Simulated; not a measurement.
No18+, configuration [Hg] 5f4.

All-electron calculation, scalar-relativistic Kohn-Sham, PBE, spin-unpolarised, spherical densities, point nucleus. Program: a radial shooting solver on a logarithmic mesh with Libxc functionals.

Energy parts (Ry):
part                        energy
total                  -72978.1121
kinetic                 90892.6174
electron-nucleus      -186993.2759
Hartree                 24234.4485
exchange-correlation    -1111.9021

Orbitals (lengths in bohr, moments of r in powers of bohr; r(max) is where P^2 peaks):
orbital  occ.  eigenvalue (Ry)    r(max)
1s          2        -11088.90  0.006595
2s          2        -2183.824   0.04072
2p          6        -1738.300   0.03613
3s          2        -590.2667    0.1163
3p          6        -469.6001    0.1221
3d         10        -382.6228    0.1004
4s          2        -179.8413    0.2578
4p          6        -140.6112    0.2813
4d         10        -107.4280    0.2836
4f         14        -74.39197    0.2414
5s          2        -62.92087    0.5201
5p          6        -49.95361    0.5827
5d         10        -37.98665    0.6400
5f          4        -26.38077    0.7125
6s          2        -28.72175    0.9951

The highest occupied level is 5f at -358.93 eV. The density falls to 0.001 e/bohr^3 at r = 1.99 bohr. For comparison, the ionisation energy in NIST's Atomic Spectra Database is 394 eV (theoretical). In exact Kohn-Sham theory the highest level is minus the ionisation energy, but local and semilocal functionals leave it too shallow, through self-interaction and a potential that decays too fast; potentials with the right tail come closer.

Beside tabulated values, note that spin-unpolarised runs miss the spin-polarisation part of the exchange energy of open shells, and scalar-relativistic runs lack spin-orbit coupling.

Cost: the run behind this needed 0.18 s on one thread (processor not recorded).
